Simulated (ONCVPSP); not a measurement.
**Logarithmic derivatives: Lu (Z = 71), ONCV**

Lu, optimised norm-conserving Vanderbilt (ONCV), made with ONCVPSP 4.0.1 (PBE, scalar-relativistic). Core [Kr] 4d10, reference 4f14 5s2 5p6 5d2 6s1. Waves: 5s+6s: rc 1.60 bohr, ncon 3, nbas 7, qcut 6.2 1/bohr, 2 projectors; 5p: rc 2.15 bohr, ncon 4, nbas 9, qcut 6.3 1/bohr, 2 projectors, debl 1.2 Ha; 5d: rc 2.55 bohr, ncon 4, nbas 9, qcut 5.8 1/bohr, 2 projectors, debl 3.8 Ha; 4f: rc 1.20 bohr, ncon 3, nbas 8, qcut 14.7 1/bohr, 1 projector. Local part: polynomial inside 0.90 bohr (lpopt 4, dvloc0 3 Ha). Core correction: Teter function fitted to the true core (icmod 2), fcfact 0.5.

The phase is arctan(r·R′/R) of the radial function R(r), unwrapped; energies in Ha, scanned from -4 to 5 Ha. A pole is an energy at which the radial function vanishes at the test radius. The pseudo phase is shifted by a multiple of π to meet the all-electron one at the reference energy, and phase errors are pseudo minus all-electron; the curves can meet again beyond the range given. Levels narrower than the energy grid can be missing from the lists of poles.

Task: For each channel, where are the poles, and over which energies does the pseudopotential scatter like the atom?

Result:

| channel | radius (bohr) | reference energy (Ha) | poles, all-electron | poles, pseudo | unbroken range about the reference energy with phases within 0.05 rad | phase error 1 Ha above the reference energy (rad) |
| --- | --- | --- | --- | --- | --- | --- |
| s | 1.62 | -0.16 | -1.25 | -1.25, 2.87 | below 2.2 | -0.000 |
| p | 2.19 | -1.13 | -0.83, 4.33 | -0.83, 4.05 | below 4.7 | -0.000 |
| d | 2.59 | -0.05 | 0.48, 3.93 | 0.48, 3.93 | the whole range | +0.001 |
| f | 1.22 | -0.32 | 0.28 | 0.31 | below 1.5 | +0.020 |

Note: no bound ghost flagged; GHOST(+) flagged for s at 80.5 eV.

Phases in the f channel:

```tsv
E (Ha)	all-electron	pseudo
-3.98	1.194	1.201
-3.50	1.159	1.168
-3.02	1.113	1.124
-2.54	1.045	1.060
-2.06	0.935	0.956
-1.58	0.724	0.754
-1.10	0.199	0.240
-0.62	-0.794	-0.786
-0.14	-1.357	-1.355
0.34	-1.593	-1.582
0.82	-1.732	-1.708
1.30	-1.839	-1.799
1.78	-1.943	-1.878
2.26	-2.060	-1.957
2.74	-2.212	-2.046
3.22	-2.428	-2.153
3.70	-2.745	-2.292
4.18	-3.164	-2.478
4.66	-3.586	-2.731
```

The ONCVPSP run behind this took 7.7 s on one thread (processor not recorded).
